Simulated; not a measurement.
`BB(C)C` + `C[SeH]` → `B[Se]C` + `CBC`  (cleavage of the B–B bond)

Program: an electronic-structure code. Geometries: PBE0-D4/def2-TZVP. ΔE: electronic, gas phase. CBS: MP2 limit from def2 TZ/QZ plus the TZ coupled-cluster correction, frozen cores. Functionals use def2-TZVPP. HSE06 is defined as in plane-wave codes. For Se outer-core shells are correlated without core-valence functions, which leaves a few kJ/mol of doubt a bond. Scalar relativity is left out up to krypton.

Task: Is it downhill or uphill in electronic energy at CCSD(T)/CBS, and by how much? (An estimate is asked.)

Result: the program gave: Downhill: ΔE = -116.2 kJ/mol.

Task: What do these levels give: LDA (SPW92), HSE06-D4, BHLYP-D4, r2SCAN0, CAM-B3LYP, CCSD/def2-TZVPP? (Best estimate.)

Result: Computed: LDA (SPW92) -115.8, HSE06-D4 -111.2, BHLYP-D4 -109.1, r2SCAN0 -113.5, CAM-B3LYP -108.3, CCSD/def2-TZVPP -112.4 kJ/mol.

Largest T1 diagnostic among the species: 0.013.

In def2-TZVPP, CCSD(T) changes the Hartree–Fock value by −11.9 kJ/mol (the triples alone add −3.8 kJ/mol) and MP2 changes it by −19.2 kJ/mol. Leaving LDA and LC-ωPBE aside and taking each functional with its dispersion term where it has one, the values, not all of them listed here, spread over 9.9 kJ/mol, from PBE-QIDH to B97M-V. LDA lies −3.5 kJ/mol from PBE without D4.

Wall times of runs on species here (6 to 12 atoms): PBE0-D4/def2-TZVPP single point (4 runs), 1.5 to 4 s each; PBE0-D4/def2-TZVP vibrational analysis (4 runs), 43 s to 3.3 min each. They ran on 2 threads of Arm Neoverse V2 (where recorded). Some hosts were shared, so the times are rough. The program was a development build.
